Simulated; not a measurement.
Results of a calculation; reference values are marked as such.
All-electron atom: neutral silver in [Ar] 3d10 4s2 4p4 4d10 5s1 4f2 (not the ground configuration).

Level of theory: Dirac Kohn-Sham, SOGGA, spin-unpolarised, spherical densities, point nucleus; open shells fill j = l - 1/2 first (a radial shooting solver on a logarithmic mesh with Libxc functionals).

Energy parts (eV):
part                       energy
total                 -144474.146
kinetic                151201.981
electron-nucleus      -349382.484
Hartree                 57662.605
exchange-correlation    -3956.248

Orbitals (lengths in bohr, moments of r in powers of bohr; <r^-3> diverges for s and p1/2):
[
 {"orbital": "1s1/2", "occ.": "2", "eigenvalue (eV)": "-25331.11", "<r^-3>": "-", "<r^4>": "4.456e-06", "small-component weight": "2.96e-02"},
 {"orbital": "2s1/2", "occ.": "2", "eigenvalue (eV)": "-3751.996", "<r^-3>": "-", "<r^4>": "0.0007910", "small-component weight": "6.20e-03"},
 {"orbital": "2p1/2", "occ.": "2", "eigenvalue (eV)": "-3489.462", "<r^-3>": "-", "<r^4>": "0.0005149", "small-component weight": "6.22e-03"},
 {"orbital": "2p3/2", "occ.": "4", "eigenvalue (eV)": "-3314.208", "<r^-3>": "3494", "<r^4>": "0.0005936", "small-component weight": "5.97e-03"},
 {"orbital": "3s1/2", "occ.": "2", "eigenvalue (eV)": "-709.7228", "<r^-3>": "-", "<r^4>": "0.03704", "small-component weight": "1.75e-03"},
 {"orbital": "3p1/2", "occ.": "2", "eigenvalue (eV)": "-605.1894", "<r^-3>": "-", "<r^4>": "0.03665", "small-component weight": "1.69e-03"},
 {"orbital": "3p3/2", "occ.": "4", "eigenvalue (eV)": "-574.2452", "<r^-3>": "627.4", "<r^4>": "0.04105", "small-component weight": "1.62e-03"},
 {"orbital": "3d3/2", "occ.": "4", "eigenvalue (eV)": "-388.8984", "<r^-3>": "96.40", "<r^4>": "0.03713", "small-component weight": "1.51e-03"},
 {"orbital": "3d5/2", "occ.": "6", "eigenvalue (eV)": "-382.6640", "<r^-3>": "90.75", "<r^4>": "0.03849", "small-component weight": "1.49e-03"},
 {"orbital": "4s1/2", "occ.": "2", "eigenvalue (eV)": "-119.3294", "<r^-3>": "-", "<r^4>": "1.265", "small-component weight": "4.54e-04"},
 {"orbital": "4p1/2", "occ.": "2", "eigenvalue (eV)": "-85.9585", "<r^-3>": "-", "<r^4>": "1.734", "small-component weight": "3.99e-04"},
 {"orbital": "4p3/2", "occ.": "2", "eigenvalue (eV)": "-80.6322", "<r^-3>": "108.0", "<r^4>": "1.956", "small-component weight": "3.80e-04"},
 {"orbital": "4d3/2", "occ.": "4", "eigenvalue (eV)": "-29.2445", "<r^-3>": "10.93", "<r^4>": "5.958", "small-component weight": "2.50e-04"},
 {"orbital": "4d5/2", "occ.": "6", "eigenvalue (eV)": "-28.5550", "<r^-3>": "10.19", "<r^4>": "6.244", "small-component weight": "2.45e-04"},
 {"orbital": "4f5/2", "occ.": "2", "eigenvalue (eV)": "-0.5924", "<r^-3>": "0.002761", "<r^4>": "24800", "small-component weight": "2.60e-06"},
 {"orbital": "4f7/2", "occ.": "0", "eigenvalue (eV)": "-0.5924", "<r^-3>": "0.002756", "<r^4>": "24800", "small-component weight": "2.60e-06"},
 {"orbital": "5s1/2", "occ.": "1", "eigenvalue (eV)": "-16.9416", "<r^-3>": "-", "<r^4>": "67.12", "small-component weight": "7.25e-05"},
 {"orbital": "5p1/2", "occ.": "0", "eigenvalue (eV)": "-10.3017", "<r^-3>": "-", "<r^4>": "148.1", "small-component weight": "5.05e-05"},
 {"orbital": "5p3/2", "occ.": "0", "eigenvalue (eV)": "-9.7905", "<r^-3>": "10.37", "<r^4>": "167.3", "small-component weight": "4.78e-05"},
 {"orbital": "5d3/2", "occ.": "0", "eigenvalue (eV)": "-2.7991", "<r^-3>": "0.4529", "<r^4>": "2028", "small-component weight": "1.53e-05"},
 {"orbital": "5d5/2", "occ.": "0", "eigenvalue (eV)": "-2.7707", "<r^-3>": "0.4261", "<r^4>": "2091", "small-component weight": "1.51e-05"},
 {"orbital": "6s1/2", "occ.": "0", "eigenvalue (eV)": "-3.7336", "<r^-3>": "-", "<r^4>": "2764", "small-component weight": "1.32e-05"}
]

The highest occupied level is 4f5/2 at -0.592 eV. The configuration is held as typed, so some empty levels lie below it. Summed over all electrons, <r^2> = 288.5 bohr^2, which gives a Langevin (diamagnetic) susceptibility term of -229 x 10^-6 cm^3/mol. The density falls to 0.001 e/bohr^3 at r = 3.74 bohr.

The calculation behind this took 0.2 s of wall time on one thread (processor not recorded).
